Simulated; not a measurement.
Molecular dynamics of F₄H₂NTa

input.yaml

```yaml
crystal:
  periodic: [false, false, false]
  atoms:
    - { symbol: Ta, position_ang: [-0.10064, 0.170307, -0.041226] }
    - { symbol: F, position_ang: [1.548163, 1.10879, -0.165361] }
    - { symbol: F, position_ang: [0.586778, -0.980658, 1.289436] }
    - { symbol: "N", position_ang: [0.186227, -0.316015, -1.924661] }
    - { symbol: H, position_ang: [-0.463086, -0.89139, -2.470056] }
    - { symbol: H, position_ang: [1.002563, -0.02213, -2.469946] }
    - { symbol: F, position_ang: [-1.047579, 1.762338, 0.32919] }
    - { symbol: F, position_ang: [-1.712424, -0.831242, -0.157376] }
basis:
  gaussian: { orbitals: def2-SVP }
hamiltonian:
  xc: pbe
md:
  timestep: 1.0
  n_steps: 250
  ensemble: nvt_langevin
  temperature: 700.0
  initial_velocities: maxwell_boltzmann
  seed: 26611
  friction: 0.05
  temperature_schedule:
    - { n_steps: 62, end_temperature: 700.0 }
    - { n_steps: 188, end_temperature: 1400.0 }
```

Launched with:

```bash
$ dft run input.yaml --threads 4 --pin off --max-ram 5120MiB --backend cpu --events-out ev --progress --plain --runs-dir out
```

It starts from a relaxed structure.

Output, in part (one step line in 5, the closing report, with atoms numbered from 0):

```
md step     0: t =     0.00 fs  T =   612.5 K (target 700.0 K)  F+E_penalty+E_count = -13929.96259223 eV  E_kin = 0.633374 eV  (30 SCF iters)
md step     5: t =     5.00 fs  T =   465.1 K (target 700.0 K)  F+E_penalty+E_count = -13929.89304035 eV  E_kin = 0.480952 eV  (30 SCF iters)
md step    10: t =    10.00 fs  T =   394.0 K (target 700.0 K)  F+E_penalty+E_count = -13929.74753812 eV  E_kin = 0.407378 eV  (31 SCF iters)
md step    15: t =    15.00 fs  T =   830.9 K (target 700.0 K)  F+E_penalty+E_count = -13929.60687468 eV  E_kin = 0.859269 eV  (32 SCF iters)
md step    20: t =    20.00 fs  T =  1080.8 K (target 700.0 K)  F+E_penalty+E_count = -13929.54939564 eV  E_kin = 1.117680 eV  (31 SCF iters)
md step    25: t =    25.00 fs  T =   809.8 K (target 700.0 K)  F+E_penalty+E_count = -13929.54016864 eV  E_kin = 0.837377 eV  (31 SCF iters)
md step    30: t =    30.00 fs  T =   645.4 K (target 700.0 K)  F+E_penalty+E_count = -13929.43283384 eV  E_kin = 0.667434 eV  (31 SCF iters)
md step    35: t =    35.00 fs  T =   567.6 K (target 700.0 K)  F+E_penalty+E_count = -13929.29575737 eV  E_kin = 0.586943 eV  (30 SCF iters)
md step    40: t =    40.00 fs  T =   388.7 K (target 700.0 K)  F+E_penalty+E_count = -13929.27181203 eV  E_kin = 0.401923 eV  (32 SCF iters)
md step    45: t =    45.00 fs  T =   532.5 K (target 700.0 K)  F+E_penalty+E_count = -13929.42994184 eV  E_kin = 0.550650 eV  (29 SCF iters)
md step    50: t =    50.00 fs  T =   974.0 K (target 700.0 K)  F+E_penalty+E_count = -13929.64985119 eV  E_kin = 1.007241 eV  (31 SCF iters)
md step    55: t =    55.00 fs  T =   681.4 K (target 700.0 K)  F+E_penalty+E_count = -13929.48989189 eV  E_kin = 0.704649 eV  (31 SCF iters)
md step    60: t =    60.00 fs  T =   443.1 K (target 700.0 K)  F+E_penalty+E_count = -13929.44721524 eV  E_kin = 0.458160 eV  (32 SCF iters)
md step    65: t =    65.00 fs  T =   561.0 K (target 709.3 K)  F+E_penalty+E_count = -13929.41696040 eV  E_kin = 0.580095 eV  (31 SCF iters)
md step    70: t =    70.00 fs  T =   686.1 K (target 727.9 K)  F+E_penalty+E_count = -13929.44764408 eV  E_kin = 0.709473 eV  (31 SCF iters)
md step    75: t =    75.00 fs  T =   562.7 K (target 746.5 K)  F+E_penalty+E_count = -13929.47012935 eV  E_kin = 0.581855 eV  (30 SCF iters)
md step    80: t =    80.00 fs  T =   769.2 K (target 765.2 K)  F+E_penalty+E_count = -13929.59171622 eV  E_kin = 0.795423 eV  (31 SCF iters)
md step    85: t =    85.00 fs  T =   626.9 K (target 783.8 K)  F+E_penalty+E_count = -13929.55826885 eV  E_kin = 0.648284 eV  (31 SCF iters)
md step    90: t =    90.00 fs  T =   855.6 K (target 802.4 K)  F+E_penalty+E_count = -13929.49002854 eV  E_kin = 0.884723 eV  (31 SCF iters)
md step    95: t =    95.00 fs  T =   872.2 K (target 821.0 K)  F+E_penalty+E_count = -13929.34401590 eV  E_kin = 0.901965 eV  (32 SCF iters)
md step   100: t =   100.00 fs  T =   822.0 K (target 839.6 K)  F+E_penalty+E_count = -13929.31803437 eV  E_kin = 0.850019 eV  (31 SCF iters)
md step   105: t =   105.00 fs  T =   835.9 K (target 858.2 K)  F+E_penalty+E_count = -13929.54358874 eV  E_kin = 0.864398 eV  (32 SCF iters)
md step   110: t =   110.00 fs  T =   724.9 K (target 876.9 K)  F+E_penalty+E_count = -13929.69799637 eV  E_kin = 0.749567 eV  (31 SCF iters)
md step   115: t =   115.00 fs  T =   740.4 K (target 895.5 K)  F+E_penalty+E_count = -13929.73082469 eV  E_kin = 0.765581 eV  (30 SCF iters)
md step   120: t =   120.00 fs  T =   608.7 K (target 914.1 K)  F+E_penalty+E_count = -13929.38052764 eV  E_kin = 0.629415 eV  (31 SCF iters)
md step   125: t =   125.00 fs  T =   777.5 K (target 932.7 K)  F+E_penalty+E_count = -13929.31792561 eV  E_kin = 0.803953 eV  (32 SCF iters)
md step   130: t =   130.00 fs  T =   727.3 K (target 951.3 K)  F+E_penalty+E_count = -13929.09666674 eV  E_kin = 0.752106 eV  (31 SCF iters)
md step   135: t =   135.00 fs  T =   816.5 K (target 969.9 K)  F+E_penalty+E_count = -13929.12331438 eV  E_kin = 0.844346 eV  (31 SCF iters)
md step   140: t =   140.00 fs  T =  1003.2 K (target 988.6 K)  F+E_penalty+E_count = -13929.31445344 eV  E_kin = 1.037393 eV  (31 SCF iters)
md step   145: t =   145.00 fs  T =  1006.4 K (target 1007.2 K)  F+E_penalty+E_count = -13929.18930151 eV  E_kin = 1.040748 eV  (31 SCF iters)
md step   150: t =   150.00 fs  T =  1115.0 K (target 1025.8 K)  F+E_penalty+E_count = -13929.38012787 eV  E_kin = 1.153002 eV  (31 SCF iters)
md step   155: t =   155.00 fs  T =  1168.5 K (target 1044.4 K)  F+E_penalty+E_count = -13929.47143142 eV  E_kin = 1.208335 eV  (31 SCF iters)
md step   160: t =   160.00 fs  T =  1087.7 K (target 1063.0 K)  F+E_penalty+E_count = -13929.21782517 eV  E_kin = 1.124769 eV  (31 SCF iters)
md step   165: t =   165.00 fs  T =   909.3 K (target 1081.6 K)  F+E_penalty+E_count = -13929.19591459 eV  E_kin = 0.940329 eV  (31 SCF iters)
md step   170: t =   170.00 fs  T =   575.4 K (target 1100.3 K)  F+E_penalty+E_count = -13929.07044827 eV  E_kin = 0.595015 eV  (31 SCF iters)
md step   175: t =   175.00 fs  T =   513.5 K (target 1118.9 K)  F+E_penalty+E_count = -13929.21735165 eV  E_kin = 0.531011 eV  (31 SCF iters)
md step   180: t =   180.00 fs  T =   942.2 K (target 1137.5 K)  F+E_penalty+E_count = -13929.32209979 eV  E_kin = 0.974317 eV  (30 SCF iters)
md step   185: t =   185.00 fs  T =   782.2 K (target 1156.1 K)  F+E_penalty+E_count = -13929.29479036 eV  E_kin = 0.808886 eV  (30 SCF iters)
md step   190: t =   190.00 fs  T =  1030.6 K (target 1174.7 K)  F+E_penalty+E_count = -13928.92775676 eV  E_kin = 1.065741 eV  (30 SCF iters)
md step   195: t =   195.00 fs  T =   845.6 K (target 1193.4 K)  F+E_penalty+E_count = -13928.73800085 eV  E_kin = 0.874457 eV  (30 SCF iters)
md step   200: t =   200.00 fs  T =   691.0 K (target 1212.0 K)  F+E_penalty+E_count = -13928.86804186 eV  E_kin = 0.714549 eV  (31 SCF iters)
md step   205: t =   205.00 fs  T =  1129.1 K (target 1230.6 K)  F+E_penalty+E_count = -13929.43695799 eV  E_kin = 1.167621 eV  (31 SCF iters)
md step   210: t =   210.00 fs  T =  1505.0 K (target 1249.2 K)  F+E_penalty+E_count = -13929.05351587 eV  E_kin = 1.556263 eV  (31 SCF iters)
md step   215: t =   215.00 fs  T =  1141.6 K (target 1267.8 K)  F+E_penalty+E_count = -13928.84718352 eV  E_kin = 1.180477 eV  (31 SCF iters)
md step   220: t =   220.00 fs  T =  1707.9 K (target 1286.4 K)  F+E_penalty+E_count = -13928.51051497 eV  E_kin = 1.766102 eV  (33 SCF iters)
md step   225: t =   225.00 fs  T =  1116.7 K (target 1305.1 K)  F+E_penalty+E_count = -13928.69386337 eV  E_kin = 1.154762 eV  (32 SCF iters)
md step   230: t =   230.00 fs  T =  1380.8 K (target 1323.7 K)  F+E_penalty+E_count = -13929.11275949 eV  E_kin = 1.427883 eV  (31 SCF iters)
md step   235: t =   235.00 fs  T =  1348.4 K (target 1342.3 K)  F+E_penalty+E_count = -13929.11819547 eV  E_kin = 1.394303 eV  (30 SCF iters)
md step   240: t =   240.00 fs  T =   953.3 K (target 1360.9 K)  F+E_penalty+E_count = -13928.84441479 eV  E_kin = 0.985799 eV  (31 SCF iters)
md step   245: t =   245.00 fs  T =   937.7 K (target 1379.5 K)  F+E_penalty+E_count = -13928.59913724 eV  E_kin = 0.969632 eV  (30 SCF iters)
md step   250: t =   250.00 fs  T =  1355.0 K (target 1398.1 K)  F+E_penalty+E_count = -13928.64773938 eV  E_kin = 1.401191 eV  (33 SCF iters)
Total energy: -13928.64780405 eV, -511.8683656222 hartree
Atom 0 at    -0.005792     0.248146     0.173460 Å, force    -2.460088    -1.241886    -2.934703 eV/Å
Atom 1 at     1.724643     0.854004     0.324795 Å, force     1.865237     0.734268     0.365679 eV/Å
Atom 2 at     0.108359    -0.628376     1.687855 Å, force     2.500371    -2.444197     5.450866 eV/Å
Atom 3 at     0.489616    -0.533036    -1.544224 Å, force     1.146510     0.106862    -2.803801 eV/Å
Atom 4 at     0.007971    -0.872065    -2.406149 Å, force    -0.250184    -0.151426     0.986996 eV/Å
Atom 5 at     1.387912    -0.156804    -1.978439 Å, force    -0.844173    -0.417242     0.903836 eV/Å
Atom 6 at    -0.802798     1.864230     0.244067 Å, force    -1.308441     2.780979    -0.099846 eV/Å
Atom 7 at    -1.647418    -0.761602     0.453761 Å, force    -0.649233     0.632642    -1.869028 eV/Å
Dipole moment:     0.286618     0.112260    -0.651906 e Å
```

The run went to its last step. The schedule's set-point averaged 1167 K over the second half and the system 1038 K. A run of 0.25 ps of so small a system gives no equilibrium averages.

The same pairs are bonded in the first frame and the last. Pairs count as bonded within 1.25 times the sum of covalent radii (0.12 Å more for H–H).

Last frame:

```xyz
8
Properties=species:S:1:pos:R:3
Ta -0.006 0.248 0.173
F 1.725 0.854 0.325
F 0.108 -0.628 1.688
N 0.490 -0.533 -1.544
H 0.008 -0.872 -2.406
H 1.388 -0.157 -1.978
F -0.803 1.864 0.244
F -1.647 -0.762 0.454
```

Time of the run: 4.3 min on 4 threads of Arm Neoverse V2, with other jobs on the host, peak memory 0.16 GiB.
